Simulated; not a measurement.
All-electron atom: Ra4+ in [Hg] 6p4.

All-electron calculation, Dirac Kohn-Sham, B86b exchange with PBE correlation, spin-unpolarised, spherical densities, point nucleus; open shells are shared between the two j in proportion to 2j + 1. Program: a radial shooting solver on a logarithmic mesh with Libxc functionals.

Energy parts (eV):
total: -681602.42
kinetic: 817698.43
electron-nucleus: -1741245.62
Hartree: 253977.15
exchange-correlation: -12032.38

Orbitals (lengths in bohr, moments of r in powers of bohr; <r^-3> diverges for s and p1/2):
orbital,occ.,eigenvalue (eV),<r^-3>,<r^4>,<1/r>,small-component weight
1s1/2,2,-104069.3,-,2.468e-07,113.8,1.15e-01
2s1/2,2,-19135.70,-,0.00003426,28.50,2.69e-02
2p1/2,2,-18421.81,-,0.00001987,28.40,2.70e-02
2p3/2,4,-15344.63,30090,0.00003509,21.65,2.32e-02
3s1/2,2,-4774.010,-,0.001224,10.40,9.16e-03
3p1/2,2,-4451.005,-,0.001048,10.30,9.10e-03
3p3/2,4,-3750.490,7320,0.001588,8.524,8.00e-03
3d3/2,4,-3232.553,1296,0.001019,8.426,7.89e-03
3d5/2,6,-3087.383,1022,0.001150,8.052,7.60e-03
4s1/2,2,-1199.545,-,0.02556,4.445,3.26e-03
4p1/2,2,-1056.250,-,0.02640,4.332,3.16e-03
4p3/2,4,-877.9235,1879,0.03880,3.720,2.73e-03
4d3/2,4,-647.8285,308.3,0.04214,3.533,2.52e-03
4d5/2,6,-614.7216,237.0,0.04702,3.402,2.42e-03
4f5/2,6,-313.5966,56.31,0.05609,3.112,2.07e-03
4f7/2,8,-305.3638,52.98,0.05927,3.063,2.03e-03
5s1/2,2,-278.8491,-,0.5062,1.929,9.85e-04
5p1/2,2,-225.6197,-,0.6304,1.814,8.94e-04
5p3/2,4,-186.4541,410.3,0.9406,1.591,7.54e-04
5d3/2,4,-109.2791,53.09,1.786,1.357,5.71e-04
5d5/2,6,-103.6794,40.26,2.018,1.310,5.41e-04
6s1/2,2,-69.8634,-,12.16,0.8120,2.35e-04
6p1/2,1.33333,-54.8554,-,18.90,0.7229,1.90e-04
6p3/2,2.66667,-48.1259,70.35,27.83,0.6445,1.59e-04
5f5/2,0,-29.9659,3.366,22.32,0.7648,1.98e-04
6d3/2,0,-29.6643,7.081,81.58,0.4911,9.71e-05
5f7/2,0,-29.5050,3.114,23.82,0.7502,1.91e-04
6d5/2,0,-28.9134,5.472,89.55,0.4788,9.35e-05
7s1/2,0,-27.4056,-,205.3,0.3888,6.98e-05
7p1/2,0,-22.7316,-,325.4,0.3473,5.80e-05
7p3/2,0,-20.9182,19.67,434.8,0.3212,5.18e-05

The highest occupied level is 6p3/2 at -48.126 eV. For comparison, the ionisation energy in NIST's Atomic Spectra Database is 53 eV (theoretical). In exact Kohn-Sham theory the highest level is minus the ionisation energy, but local and semilocal functionals leave it too shallow, through self-interaction and a potential that decays too fast; potentials with the right tail come closer. Summed over all electrons, <r^2> = 45.36 bohr^2, which gives a Langevin (diamagnetic) susceptibility term of -35.9 x 10^-6 cm^3/mol.

Beside tabulated values, note that spin-unpolarised runs miss the spin-polarisation part of the exchange energy of open shells.

Run time: the calculation behind this took 0.23 s of wall time on one thread (processor not recorded).
